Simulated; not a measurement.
Geometry optimisation, RKS PBE0-D4/6-31G.

Input:

```yaml
crystal:
  periodic: [false, false, false]
  atoms:
    - { symbol: B, position_ang: [-1.17857, 0.80644, -0.66913] }
    - { symbol: "N", position_ang: [0.01473, 0.63995, 0.00334] }
    - { symbol: C, position_ang: [0.45875, -0.529, 0.71697] }
    - { symbol: O, position_ang: [1.57225, -1.13031, 0.10955] }
    - { symbol: H, position_ang: [-1.3728, 1.81371, -1.2313] }
    - { symbol: H, position_ang: [-1.96125, -0.06577, -0.6545] }
    - { symbol: H, position_ang: [0.72211, 1.3614, -0.00277] }
    - { symbol: H, position_ang: [-0.38221, -1.23203, 0.78562] }
    - { symbol: H, position_ang: [0.79477, -0.2658, 1.72758] }
    - { symbol: H, position_ang: [1.33223, -1.39858, -0.78535] }
basis:
  gaussian: { orbitals: "6-31G" }
hamiltonian:
  xc: pbe0
  dispersion: d4
relax:
  f_tol: 0.02
  max_steps: 50
output:
  orbitals: {}
```

Run as:

```bash
$ dft run input.yaml --threads 1 --pin off --max-ram 2048MiB --backend cpu --events-out ev --progress --plain --runs-dir out
```

Problem. Where does it end, and by what steps?

Solution. The forces met the threshold. Limits of this set-up: no polarisation functions. After 5 steps the energy has fallen by 0.057 eV; H10 moved furthest, 0.08 Å.

```tsv
step	energy less start (eV)	largest force component (eV/Å)	accepted
0	0.0000	0.936	yes
1	-0.0495	0.396	yes
2	-0.0543	0.175	yes
3	-0.0568	0.042	yes
4	-0.0570	0.031	yes
5	-0.0570	0.006	yes
```

```xyz
10
Properties=species:S:1:pos:R:3
B -1.190 0.821 -0.661
N 0.031 0.652 -0.005
C 0.455 -0.532 0.715
O 1.606 -1.151 0.123
H -1.413 1.848 -1.230
H -1.985 -0.076 -0.636
H 0.728 1.387 -0.020
H -0.402 -1.212 0.764
H 0.776 -0.283 1.728
H 1.392 -1.454 -0.779
```

Whether the end is a true minimum wasn't checked by a vibrational analysis.

The run took 36 s on 1 thread of Intel(R) Xeon(R) Processor @ 2.50GHz (Skylake/Cascade Lake), on a shared host, peak memory 0.16 GiB.
